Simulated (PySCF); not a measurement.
**15N chemical shifts**

PySCF 2.14 calculation with structure optimised with GFN2-xTB and σ from GIAO-PBE0/pcSseg-1; one conformer, rapidly exchanging positions averaged, no solvent model, relativity neglected.

Shieldings were converted by a linear fit to measured shifts: 15N: δ = -148.07 − 0.921σ (rms 6.3 ppm, 71 shifts vs CH3NO2, solution or neat liquid). A few per cent of atoms miss by over 2 rms, more outside the fitted compound classes.

Q: Give the 15N shifts of `C/C=N\NC`, `CNc1ccc[n+]([O-])c1`.

A: 
```csv
compound,environment,δ (ppm)
[CH3:1]/[CH:2]=[N:3]\[NH:4][CH3:5],N3: imine nitrogen,-34.2
[CH3:1]/[CH:2]=[N:3]\[NH:4][CH3:5],N4: nitrogen bonded to O or N,-278.0
[CH3:1][NH:2][c:3]1[cH:4][cH:5][cH:6][n+:7]([O-:8])[cH:9]1,N7: cationic ring nitrogen,-80.7
[CH3:1][NH:2][c:3]1[cH:4][cH:5][cH:6][n+:7]([O-:8])[cH:9]1,N2: aniline-type nitrogen,-330.2
```

Q: Match the shifts -91.6, -211.7, -293.0 ppm to `COc1ccpcn1`, `C[C@@H](F)C(N)=O`, `CC(=O)c1cpc[nH]1`.

A: -91.6: COc1ccpcn1 (pyridine-type ring nitrogen); -211.7: CC(=O)c1cpc[nH]1 (pyrrole-type ring nitrogen); -293.0: C[C@@H](F)C(N)=O (amide-type nitrogen).

Timing: 5 timed runs behind this (PBE0/pcSseg-1 NMR shielding; inputs of 12 to 17 atoms) took 37 to 75 s of wall time each (median 43 s), on one thread of Arm Neoverse N1 (where recorded). Some hosts were shared, so the times are rough.
